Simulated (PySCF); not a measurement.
Mg(H)(SeH) (H2MgSe), SMILES [MgH][SeH]. Heavy atoms are numbered as in [MgH:1][SeH:3]. Hydrogens are named by the atom that carries them.

The structure is a stationary point at PBE-D3(BJ)/def2-TZVP.

All values below come from M06-2X/def2-TZVPD (PySCF).

ESP charges are fitted to the potential on shells at 1.4 to 2.0 van der Waals radii. Atomic charges (e), one atom of each kind:

| atom | IAO | ESP fit | meta-Löwdin |
|---|---|---|---|
| Mg1 (MgH) | 1.26 | 0.72 | 1.15 |
| H on Mg1 | -0.53 | -0.36 | -0.46 |
| Se3 (SeH) | -0.78 | -0.45 | -0.74 |
| H on Se3 | 0.04 | 0.09 | 0.05 |
